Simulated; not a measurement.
Cf+, configuration [Rn] 5f9 6d1 7s1 (not the ground configuration).

All-electron calculation, Dirac Kohn-Sham, PBE, spin-unpolarised, spherical densities, finite nucleus; open shells are shared between the two j in proportion to 2j + 1; Fermi nuclear charge, rms radius 5.84 fm (estimated from 0.836 A^(1/3) + 0.57 fm). Program: a radial shooting solver on a logarithmic mesh with Libxc functionals.

Energy parts (hartree):
part                       energy
total                 -33075.1068
kinetic                41981.4177
electron-nucleus      -86705.9814
Hartree                12188.2655
exchange-correlation    -538.8086

Orbitals (lengths in bohr, moments of r in powers of bohr; <r^-3> diverges for s and p1/2):
orbital     occ.  eigenvalue (hartree)   <1/r>  <r^-3>      <r>  small-component weight
1s1/2          2             -4965.509   137.7       -  0.01240                1.48e-01
2s1/2          2             -950.7137   35.37       -  0.05117                3.53e-02
2p1/2          2             -920.0927   35.41       -  0.04100                3.55e-02
2p3/2          4             -726.5803   24.53   44570  0.05209                2.92e-02
3s1/2          2             -245.0686   12.77       -   0.1336                1.22e-02
3p1/2          2             -230.7869   12.70       -   0.1250                1.22e-02
3p3/2          4             -185.4648   9.809   11370   0.1448                1.03e-02
3d3/2          4             -162.8562   9.713    2037   0.1244                1.02e-02
3d5/2          6             -154.0138   9.171    1506   0.1301                9.79e-03
4s1/2          2             -64.97325   5.481       -   0.2887                4.55e-03
4p1/2          2             -58.34907   5.376       -   0.2858                4.45e-03
4p3/2          4             -46.16023   4.387    3108   0.3239                3.73e-03
4d3/2          4             -35.64849   4.213   529.7   0.3182                3.52e-03
4d5/2          6             -33.46053   4.022   380.3   0.3293                3.35e-03
4f5/2          6             -19.61351   3.778   97.60   0.3131                3.01e-03
4f7/2          8             -19.01384   3.707   90.53   0.3184                2.94e-03
5s1/2          2             -15.11251   2.478       -   0.5900                1.55e-03
5p1/2          2             -12.40712   2.368       -   0.6087                1.45e-03
5p3/2          4              -9.30774   1.992   786.1   0.6890                1.19e-03
5d3/2          4              -5.33225   1.774   114.2   0.7565                9.77e-04
5d5/2          6              -4.87004   1.698   80.54   0.7840                9.18e-04
6s1/2          2              -2.42889   1.040       -    1.295                3.82e-04
6p1/2          2              -1.62002  0.9244       -    1.439                3.07e-04
6p3/2          4              -1.12280  0.7602   117.4    1.699                2.18e-04
5f5/2    3.85714              -0.57531   1.186   10.84    1.127                4.82e-04
5f7/2    5.14286              -0.51220   1.150   9.722    1.164                4.58e-04
7s1/2          1              -0.37352  0.3633       -    3.455                5.05e-05
6d3/2        0.4              -0.30122  0.4775   7.088    2.691                8.29e-05
6d5/2        0.6              -0.27401  0.4461   4.580    2.869                7.19e-05

The highest occupied level is 6d5/2 at -7.456 eV. The density falls to 0.001 e/bohr^3 at r = 4.58 bohr. Summed over all electrons, <r^2> = 73.27 bohr^2, which gives a Langevin (diamagnetic) susceptibility term of -58 x 10^-6 cm^3/mol.

The calculation behind this took 0.2 s on one thread (processor not recorded).
